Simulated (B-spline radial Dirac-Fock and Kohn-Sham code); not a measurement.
**Cm⁺: non-radiative channels of the K vacancy**

System: curium as Cm⁺ in the configuration [Rn] 5f7 7s2.

The run's input, task.json:

```json
{"items": [{
  "Z": 96,
  "q": 1,
  "cfg": [[1, 0, 2], [2, 0, 2], [2, 1, 6], [3, 0, 2], [3, 1, 6], [3, 2, 10], [4, 0, 2], [4, 1, 6], [4, 2, 10], [4, 3, 14], [5, 0, 2], [5, 1, 6], [5, 2, 10], [5, 3, 7], [6, 0, 2], [6, 1, 6], [7, 0, 2]],
  "A": 247,
  "rrms": 5.8153,
  "do": ["binding", "quiet", "decay"],
  "holes": ["K", "L1", "L2", "L3", "M1", "M2", "M3", "M4", "M5", "N1", "N2", "N3", "N4", "N5", "N6", "N7"]
}]}
```

Run with: `python xray_run.py task.json out`

Method: a relativistic independent-particle model: LDA orbitals of the hole state, radiative multipoles to third order, Auger rates from the Coulomb interaction with a continuum orbital, Dirac-Fock energies. Computed with an atomic code on a B-spline grid. Kinetic energies are configuration averages from the vacuum level; the two-hole energies are estimated from single-hole states. The rates lack the Breit term, which in heavy atoms raises K-L1L1 and K-L1L2.

```tsv
transition	kinetic energy (eV)	width (meV)	share (%)
K-L1L1	78811.7	233	10.5
K-L1L2	79694.3	382	17.2
K-L1L3	84423.0	182	8.2
K-L2L3	85233.9	393	17.7
K-L3L3	89953.4	118	5.3
K-L1M1	97208.0	96.2	4.3
K-L1M2	97586.2	90.2	4.1
K-L2M1	98074.1	63.4	2.9
K-L2M3	99579.5	83.7	3.8
K-L3M2	103147.8	70.5	3.2
```

The listed channels hold 77 % of the non-radiative rate. Summed by principal shells, of 2.22 eV in all: KLL 60.0 %, KLM 26.1 %, KLN 6.9 %, KMM 2.7 %, KLO 1.8 %, KMN 1.4 %.
